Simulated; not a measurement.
Consider the hydrogenolysis of a Ge–S bond: `C[CH2][Ge][SH]` + H₂ → `C[CH2][GeH]` + H₂S.

Isolated molecules relaxed with PBE0-D4/def2-TZVP; ΔE leaves out vibrations. CBS: MP2 limit from def2 TZ/QZ plus the TZ coupled-cluster correction, frozen cores. This one scheme is used for every species. DFT in def2-TZVPP. For Ge outer-core shells are correlated without core-valence functions, which leaves a few kJ/mol of doubt a bond. Scalar relativity is left out up to krypton. One conformer a species, not always the lowest.

| level | ΔE (kcal/mol) | difference from CCSD(T)/CBS |
| --- | --- | --- |
| r2SCANh-D4 | 25.5 | 1.7 |
| BHLYP-D4 | 22.4 | -1.4 |
| ωB97M-V | 22.6 | -1.2 |
| BLYP | 23.1 | -0.7 |
| BHLYP | 19.7 | -4.1 |
| MP2/def2-SVP | 21.8 | -2.0 |
| MP2/def2-TZVPP | 25.4 | 1.6 |
| MP2/def2-QZVPP | 26.1 | 2.3 |
| SCS-MP2/def2-QZVPP | 23.3 | -0.5 |
| HF/CBS(def2) | 14.8 | -9.0 |
| CCSD(T)/CBS | 23.8 | 0 |

Q: What do rigid-rotor, harmonic-oscillator terms from PBE0-D4/def2-TZVP frequencies (298.15 K, 1 bar) make of the CCSD(T)/CBS value? (Estimate.)

A: the program gave: ΔZPE = +0.7 kcal/mol, ΔH = +24.1 kcal/mol, ΔS = 41 J/(mol·K), ΔG = +21.2 kcal/mol.

Largest T1 diagnostic among the species: 0.013.

In def2-TZVPP, CCSD(T) changes the Hartree–Fock value by +7.3 kcal/mol (the triples alone add +2.2 kcal/mol) and MP2 changes it by +10.3 kcal/mol. The D4 term adds +2.8 kcal/mol with B3LYP and +1.5 kcal/mol with PBE0; it sums over pairs of atoms, weighted by their polarisabilities, and B3LYP, whose exchange is more repulsive, gets the larger term. At CCSD(T), def2-SVP lies −4.4 kcal/mol from the extrapolated value and def2-TZVPP −1.5 kcal/mol.

CCSD(T)/CBS has its own doubt, a few kJ/mol and more with outer-core shells, so smaller differences from it don't rank the levels.

B3LYP here is the variant with VWN-RPA as its local correlation; programs differ in this.

Wall-clock times of runs on species here (2 to 10 atoms): PBE0-D4/def2-TZVPP single point (4 runs), 0.05 to 1.6 s each; r2SCANh-D4/def2-TZVPP single point (4 runs), 0.2 to 2.4 s each; BHLYP-D4/def2-TZVPP single point (4 runs), 0.1 to 75 s each; PBE0-D4/def2-TZVP relaxation (4 runs), 0.15 to 10 s each; CCSD(T)/def2-TZVPP single point (4 runs), 0.1 to 31 s each; PBE0-D4/def2-TZVP vibrational analysis (4 runs), 0.15 to 73 s each. They ran on 2 to 4 threads of AMD EPYC 9R45 or Intel Xeon 6975P-C (where recorded). Some hosts were shared with other jobs. The program was a development build.
